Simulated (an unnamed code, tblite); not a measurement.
Forces on Au(NCMe)Cl (C2H3AuClN) at its PBE0-D4/def2-SVP geometry. The state is a singlet with charge 0.

In the def2 sets Au takes a core potential; there is no spin–orbit coupling. The xTB rows come from tblite.

GFN1-xTB (tblite), largest force 0.56 eV/Å:

```xyz
8
positions Å, forces eV/Å
Au   -0.311   -1.567    2.288    0.005    0.008   -0.011
N    -0.101   -0.453    0.661    0.009    0.012   -0.020
C     0.032    0.194   -0.284   -0.053   -0.252    0.371
C     0.198    1.007   -1.469    0.020    0.089   -0.131
H     1.116    0.713   -1.999   -0.246    0.078    0.143
H     0.271    2.068   -1.189   -0.020   -0.284   -0.074
H    -0.662    0.871   -2.140    0.230    0.035    0.181
Cl   -0.542   -2.832    4.133    0.056    0.314   -0.458
```

GFN2-xTB (tblite), largest force 0.41 eV/Å:

```
Au 0.020 0.082 -0.120
N 0.041 0.182 -0.268
C 0.004 0.026 -0.034
C -0.043 -0.218 0.318
H -0.263 0.038 0.210
H -0.029 -0.336 -0.014
H 0.229 -0.006 0.249
Cl 0.041 0.233 -0.340
```

PBE-D4/def2-TZVP (unnamed code), largest force 1.07 eV/Å:

```
Au 0.005 0.028 -0.040
N -0.111 -0.603 0.879
C 0.080 0.425 -0.618
C -0.002 -0.013 0.018
H -0.019 0.018 -0.005
H 0.000 -0.013 -0.023
H 0.022 0.015 -0.001
Cl 0.025 0.143 -0.209
```

Wall time with 8 atoms in the input: PBE-D4/def2-TZVP single point in the unnamed code, 1.6 s on 4 threads, on Arm Neoverse V2. The hosts were shared with other jobs. The unnamed code was a development build.
